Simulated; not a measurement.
Reactions of Cl2GaH3OSi, SMILES `[SiH3][O][Ga]([Cl])[Cl]`.

Computed with an electronic-structure code on PBE0-D4/def2-TZVP structures; ΔE is electronic, products minus reactants. CCSD(T)/CBS adds triple-zeta CCSD(T) − MP2 to the extrapolated MP2 energy (def2 sets, frozen cores). This one scheme is used for every species. For As, Ga outer-core shells are correlated without core-valence functions, which leaves a few kJ/mol of doubt a bond. Scalar relativity is left out up to krypton. Each species was taken in one conformer, which may not be the lowest.

Q: Order these by ΔE at CCSD(T)/CBS, lowest first. (Best estimate.)
A. `[SiH3][O][Ga]([Cl])[Cl]` + `CC(C)(C)O` → `CC(C)(C)[O][Ga]([Cl])[Cl]` + `O[SiH3]`
B. `[SiH3][O][Ga]([Cl])[Cl]` + `C1[SiH2][AsH]1` → `[SiH3][As]1C[SiH2]1` + `[OH][Ga]([Cl])[Cl]`
C. `[SiH3][O][Ga]([Cl])[Cl]` + `O=C/C=C\O` → `[Cl][Ga-]1([Cl])[O]C=CC=[O+]1` + `O[SiH3]`
D. `[SiH3][O][Ga]([Cl])[Cl]` + `C[SiH](O)[SiH3]` → `[SiH3][Ga]([Cl])[Cl]` + `C[SiH](O)O[SiH3]`
E. `[SiH3][O][Ga]([Cl])[Cl]` + `C=C[Si](N)(O)F` → `C=C[Si](N)(F)O[SiH3]` + `[OH][Ga]([Cl])[Cl]`
F. `[SiH3][O][Ga]([Cl])[Cl]` + `[CH2]1[NH][AlH]1` → `[SiH3][N]1[CH2][AlH]1` + `[OH][Ga]([Cl])[Cl]`
G. `[SiH3][O][Ga]([Cl])[Cl]` + H₂ → `[Cl][GaH][Cl]` + `O[SiH3]`

A: D (-110.6 kJ/mol), C (-95.8 kJ/mol), E (-6.0 kJ/mol), A (+10.1 kJ/mol), F (+27.0 kJ/mol), G (+45.3 kJ/mol), B (+55.9 kJ/mol).

Largest T1 diagnostic: 0.018, for `O=C/C=C\O`.

Wall times of runs on species here (2 to 17 atoms): PBE0-D4/def2-TZVP relaxation (18 runs), 0.15 s to 2.5 min each on 2 to 4 threads, plus one NVIDIA H100 GPU for 5 of the runs; PBE0-D4/def2-TZVP vibrational analysis (14 runs), 0.15 s to 3.8 min each on 2 to 4 threads, plus one NVIDIA H100 GPU for 2 of the runs. They ran on various AMD EPYC and Arm Neoverse processors (where recorded). Some hosts and some GPUs were shared, and the program was a development build.
